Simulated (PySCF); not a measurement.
# CH6GeO3

CH6GeO3 is a small molecule, neutral, singlet. The structure, one conformer, was relaxed in the gas phase by PBE0-D3(BJ)/def2-SVP. No frequency run checks that it is a minimum.

SMILES: O[C](O)(O)[GeH3]

Coordinates in Å:
```
C1     -0.515    0.124   -0.098
Ge2     1.394   -0.463   -0.024
O3     -0.664    0.857   -1.252
O4     -0.882    0.850    1.044
O5     -1.379   -0.961   -0.148
H6      2.312    0.766    0.135
H7      1.555   -1.365    1.215
H8      1.772   -1.243   -1.291
H9     -1.618    0.956   -1.395
H10    -0.359    1.659    1.062
H11    -1.582   -1.208    0.762
```

Shieldings: GIAO PBE0/pcSseg-2. Shifts are against computed references at the same level: C TMS (σ 184.1 ppm), H TMS (σ 31.24 ppm). Core levels by delta-SCF with SCAN, pcX-2 on the ionised atom and pcseg-1 elsewhere, spin-free X2C; from the vacuum level, for chosen atoms.

Question: Give the shieldings and core levels atom by atom.

Answer: 
```
   atoms   bonded to  σ (ppm)  δ (ppm)  core level (eV)
      C1  1 Ge + 3 O     67.1    117.0        1s 294.80
     Ge2   1 C + 3 H   1560.4        -                -
      O3   1 C + 1 H    197.0        -        1s 539.27
      O4   1 C + 1 H    182.9        -        1s 539.19
      O5   1 C + 1 H    206.7        -        1s 539.26
H6 H7 H8        1 Ge    27.24     4.01                -
      H9         1 O    29.13     2.12                -
     H10         1 O    29.23     2.02                -
     H11         1 O    29.01     2.23                -
```

Values are those of this one static structure, with the three H of a rotating XH3 group averaged; atoms that internal rotation interchanges would show their mean in an NMR spectrum.

Question: By CAM-B3LYP/def2-SVPD (TDDFT singlets, Tamm-Dancoff triplets, ionisation by delta-SCF), where does absorption start, and what does vertical ionisation take?

Answer: The lowest singlet lies at 6.81 eV (f 0.032), the strongest of the first 6 at 7.82 eV (f 0.219), the lowest triplet at 6.56 eV; vertical ionisation takes 10.04 eV.

Shieldings and excitations lack spin-orbit coupling, which matters at and next to atoms heavier than Zn.

The 3 runs behind this took 72 s in all, one thread each of AMD EPYC 9R45 96-Core on a shared host, launched as `OMP_NUM_THREADS=1 python cluster_run.py task.json out`.
